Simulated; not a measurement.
Q: All-electron calculation, scalar-relativistic Kohn-Sham, exchange-only LDA, spin-unpolarised, spherical densities, finite nucleus; Fermi nuclear charge, rms radius of each element as measured or else 0.836 A^(1/3) + 0.57 fm. Program: a radial shooting solver on a logarithmic mesh with Libxc functionals. Response by self-consistent Sternheimer equations with the Hartree and adiabatic exchange-only LDA kernel, the relativistic mass of each level held fixed and spin-orbit coupling left out. For heavy and open-shell atoms this level of theory can miss by tens of per cent. Estimate the static dipole polarisabilities of Th6+ ([Hg] 6p4) and Th ([Rn] 6d2 7s2) and the C6 coefficients of the three pairs.

A: alpha = 5.179 and 161.3 bohr^3; C6 = 29.28 (Th6+-Th6+), 198.1 (Th6+-Th), 2941 (Th-Th) hartree bohr^6.

Of two timed runs behind this, the shorter needed 1 s of wall time and the longer 1.3 s, on one thread (processor not recorded).
